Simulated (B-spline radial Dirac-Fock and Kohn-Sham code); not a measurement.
X-ray scattering factor of Pu⁵²⁺

System: the Pu⁵²⁺ ion, configuration [Kr] 4d6.

Input of the calculation (task.json; shells as n, l, electrons):

```json
{"items": [{
  "Z": 94,
  "q": 52,
  "cfg": [[1, 0, 2], [2, 0, 2], [2, 1, 6], [3, 0, 2], [3, 1, 6], [3, 2, 10], [4, 0, 2], [4, 1, 6], [4, 2, 6]],
  "A": 244,
  "rrms": 5.8948,
  "do": ["scatter"],
  "s": [0.0, 0.05, 0.1, 0.15, 0.2, 0.25, 0.3, 0.35, 0.4, 0.45, 0.5, 0.6, 0.7, 0.8, 0.9, 1.0, 1.1, 1.2, 1.4, 1.6, 1.8, 2.0, 2.5, 3.0, 3.5, 4.0, 5.0, 6.0],
  "pz": [0, 0.1, 0.2, 0.3, 0.4, 0.5, 0.6, 0.8, 1.0, 1.2, 1.4, 1.6, 1.8, 2.0, 2.5, 3.0, 4.0, 5.0, 7.0, 10.0, 15.0, 20.0, 30.0, 40.0, 60.0, 100.0],
  "hv_scatter": [1000, 5000, 8047.8, 10000, 20000, 100000, 500000, 1000000]
}]}
```

Command: `python xray_run.py task.json out`

The computed values come from a radial atomic solver: Dirac-Fock densities. f₀ is the Fourier transform of the spherical electron density, S the Waller-Hartree incoherent function, and s = sin θ/λ. The electron scattering factor follows from the Mott-Bethe formula f_e = 0.023934 Å⁻¹·(Z − f₀)/s².

```
s (Å⁻¹)      f₀       S  f_e (Å)
      0  42.000   0.000        –
   0.05  41.966   0.029  498.154
    0.1  41.864   0.117  124.783
   0.15  41.694   0.263   55.639
    0.2  41.459   0.464   31.438
   0.25  41.160   0.717   20.235
    0.3  40.799   1.021   14.148
   0.35  40.380   1.371   10.476
    0.4  39.905   1.764    8.092
   0.45  39.377   2.194    6.456
    0.5  38.802   2.658    5.284
    0.6  37.524   3.668    3.755
    0.7  36.106   4.758    2.828
    0.8  34.586   5.894    2.222
    0.9  33.001   7.048    1.802
      1  31.387   8.197    1.499
    1.1  29.777   9.327    1.270
    1.2  28.199  10.426    1.094
    1.4  25.229  12.516    0.840
    1.6  22.608  14.455    0.667
    1.8  20.386  16.251    0.544
      2  18.548  17.910    0.451
    2.5  15.240  21.459    0.302
      3  12.919  24.220    0.216
    3.5  10.944  26.419    0.162
      4   9.192  28.265    0.127
      5   6.633  31.244    0.084
      6   5.301  33.496    0.059
```

f₀ starts at the number of electrons, 42, and has fallen to half at s ≈ 1.74 Å⁻¹. The sum of ⟨r²⟩ over the electrons is 1.854 bohr². For an ion f_e diverges as s goes to zero, because of the net charge.
